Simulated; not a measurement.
`C#CBP` + `PS` → `PBSP` + `C#C`  (ligand exchange at a B–C bond)

Calculated with an electronic-structure code (gas phase, PBE0-D4/def2-TZVP geometries, no zero-point term in ΔE). CBS: MP2 limit from def2 TZ/QZ plus the TZ coupled-cluster correction, frozen cores. This one scheme is used for every species. DFT in def2-TZVPP. B3LYP here is the variant with VWN-RPA as its local correlation; programs differ in this. HSE06 is defined as in plane-wave codes. Each species was taken in one conformer, which may not be the lowest.

```tsv
level	ΔE (kJ/mol)	difference from CCSD(T)/CBS
PBE-D4	-29.2	5.3
revPBE-D4	-30.5	4.0
BLYP-D4	-25.9	8.6
r2SCAN-D4	-26.6	7.9
B97M-V	-23.0	11.5
PBE0-D4	-30.1	4.4
B3LYP-D4	-26.5	8.0
r2SCANh-D4	-27.5	7.0
r2SCAN0-D4	-28.7	5.8
HSE06-D4	-29.8	4.7
BHLYP-D4	-27.3	7.2
CAM-B3LYP-D4	-27.2	7.3
ωB97X-V	-30.8	3.7
ωB97M-V	-31.5	3.0
B2PLYP	-27.2	7.3
PBE-QIDH	-32.4	2.1
PBE	-25.8	8.7
revPBE	-23.8	10.7
BLYP	-18.9	15.6
r2SCAN	-25.8	8.7
PBE0	-27.1	7.4
B3LYP	-20.8	13.7
r2SCANh	-26.6	7.9
BHLYP	-21.7	12.8
CAM-B3LYP	-23.9	10.6
RPA@PBE/def2-TZVPP	-32.1	2.4
HF/def2-SVP	-22.4	12.1
MP2/def2-SVP	-40.8	-6.3
CCSD/def2-SVP	-37.9	-3.4
CCSD(T)/def2-SVP	-39.5	-5.0
MP2/def2-TZVPP	-37.0	-2.5
SCS-MP2/def2-TZVPP	-33.4	1.1
CCSD/def2-TZVPP	-31.4	3.1
CCSD(T)/def2-TZVPP	-34.0	0.5
HF/def2-QZVPP	-18.1	16.4
MP2/def2-QZVPP	-36.9	-2.4
SCS-MP2/def2-QZVPP	-33.3	1.2
HF/CBS(def2)	-18.0	16.5
MP2/CBS(def2)	-37.6	-3.1
CCSD/CBS(def2)	-32.0	2.5
CCSD(T)/CBS	-34.5	0
```

Largest T1 diagnostic among the species: 0.017.

Leaving LDA and LC-ωPBE aside and taking each functional with its dispersion term where it has one, the values spread over 9.4 kJ/mol, from PBE-QIDH to B97M-V. LDA lies −3.2 kJ/mol from PBE without D4. At CCSD(T), def2-SVP lies −5.0 kJ/mol from the extrapolated value and def2-TZVPP +0.5 kJ/mol. The D4 term adds −5.7 kJ/mol with B3LYP and −3.0 kJ/mol with PBE0; it sums over pairs of atoms, weighted by their polarisabilities, and B3LYP, whose exchange is more repulsive, gets the larger term.

CCSD(T)/CBS has its own doubt, a few kJ/mol and more with outer-core shells, so smaller differences from it don't rank the levels.

Wall times of runs on species here (4 to 9 atoms): CCSD(T)/def2-SVP single point (4 runs), 0.25 to 3.3 s each; PBE0-D4/def2-TZVPP single point (4 runs), 0.4 to 4.9 s each; B3LYP-D4/def2-TZVPP single point (4 runs), 0.45 to 8 s each; r2SCAN-D4/def2-TZVPP single point (4 runs), 0.65 to 7 s each; PBE0-D4/def2-TZVP relaxation (4 runs), 2.4 to 57 s each; PBE0-D4/def2-TZVP vibrational analysis (4 runs), 6 s to 3.3 min each. They ran on 2 threads of Arm Neoverse V1 or Intel Xeon Platinum 8175M (where recorded). Some hosts were shared, and the program was a development build.
